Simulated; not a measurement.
`[ZnH][S][GaH2]` + H₂ → `[ZnH2]` + `[SH][GaH2]`  (hydrogenolysis of a Zn–S bond)

Program: an electronic-structure code. Geometries: PBE0-D4/def2-TZVP. ΔE: electronic, gas phase. CBS: MP2 limit from def2 TZ/QZ plus the TZ coupled-cluster correction, frozen cores. This one scheme is used for every species. DFT in def2-TZVPP. B3LYP here is the variant with VWN-RPA as its local correlation; programs differ in this. For Ga outer-core shells are correlated without core-valence functions, which leaves a few kJ/mol of doubt a bond. Scalar relativity is left out up to krypton.

`[ZnH][S][GaH2]`:

```xyz
6

Zn   -0.442   -1.495    1.010
S    -0.389    0.638    1.410
Ga    0.289    1.169   -0.609
H    -0.488   -3.003    0.750
H     0.517    0.010   -1.646
H     0.513    2.682   -0.914
```

H₂:

```xyz
2

H     0.140   -0.194   -0.286
H    -0.140    0.194    0.286
```

`[ZnH2]`:

```xyz
3

Zn    0.000    0.000    0.000
H     1.335    0.439   -0.640
H    -1.335   -0.439    0.640
```

`[SH][GaH2]`:

Cartesian coordinates in Å:
```
S 0.085 1.572 -0.266
Ga -0.363 -0.569 -0.040
H 1.319 1.490 0.257
H -1.774 -1.007 -0.537
H 0.733 -1.486 0.586
```

```tsv
level	ΔE (kJ/mol)
r2SCAN0-D4	93.0
BLYP	75.3
B3LYP	77.2
MP2/def2-QZVPP	104.1
```

**Question.** What does CCSD(T)/CBS give? (Estimate.)

**Answer.** The calculation gave: +97.8 kJ/mol. The listed levels differ from it by -4.8, -22.5, -20.6, 6.3 kJ/mol.

**Question.** What do rigid-rotor, harmonic-oscillator terms from PBE0-D4/def2-TZVP frequencies (298.15 K, 1 bar) make of the CCSD(T)/CBS value? (Best estimate.)

**Answer.** The program gave: ΔZPE = +6.3 kJ/mol, ΔH = +100.1 kJ/mol, ΔS = 11 J/(mol·K), ΔG = +96.7 kJ/mol.

Largest T1 diagnostic among the species: 0.016.

From BLYP to BHLYP (50 % exact exchange), in def2-TZVPP and without D4, ΔE moves by +3.0 kJ/mol. Leaving LDA and LC-ωPBE aside and taking each functional with its dispersion term where it has one, the values, not all of them listed here, spread over 15.9 kJ/mol, from B97M-V to r2SCAN-D4. The D4 term adds +7.3 kJ/mol with B3LYP and +3.9 kJ/mol with PBE0; it sums over pairs of atoms, weighted by their polarisabilities, and B3LYP, whose exchange is more repulsive, gets the larger term.

Wall-clock times of runs on species here (2 to 6 atoms): CCSD(T)/def2-QZVPP single point, 0.15 s on 2 threads; LC-wPBE/def2-TZVPP single point (2 runs), 1.2 to 1.6 s each on 2 to 4 threads; r2SCAN0-D4/def2-TZVPP single point (4 runs), 0.15 to 3.1 s each on 2 to 4 threads; B97M-V/def2-TZVPP single point (4 runs), 0.15 to 5.5 s each on 2 to 4 threads; PBE0-D4/def2-TZVP relaxation (4 runs), 0.15 to 13 s each on 2 to 4 threads; PBE0-D4/def2-TZVP vibrational analysis (4 runs), 0.15 to 37 s each on 2 to 4 threads. The processor was Intel Xeon 6975P-C (where recorded). Some hosts were shared, and the program was a development build.
